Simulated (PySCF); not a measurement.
Ga(OH)3(NH3) (GaH6NO3), SMILES N.[OH][Ga]([OH])[OH] (of its parts, which are bonded in the computed structure), neutral, multiplicity 1.

Geometry: r2SCAN-D4/def2-SVP. One conformer was computed; it need not be the lowest.

All values below come from PBE/def2-TZVP (PySCF).

Computed frontier levels, gap, dipole moment and polarisability:
- highest occupied level = -6.13 eV
- lowest empty level = -0.95 eV
- orbital gap = 5.18 eV
- dipole moment = 3.11 D
- quadrupole, principal values (traceless, Buckingham form, about the centre of nuclear charge) = -8.16, -8.16, 16.32 D·Å
- mean static polarisability = 49.4 bohr³ (7.32 Å³)
- polarisability, principal values = 49.3, 49.3, 49.6 bohr³
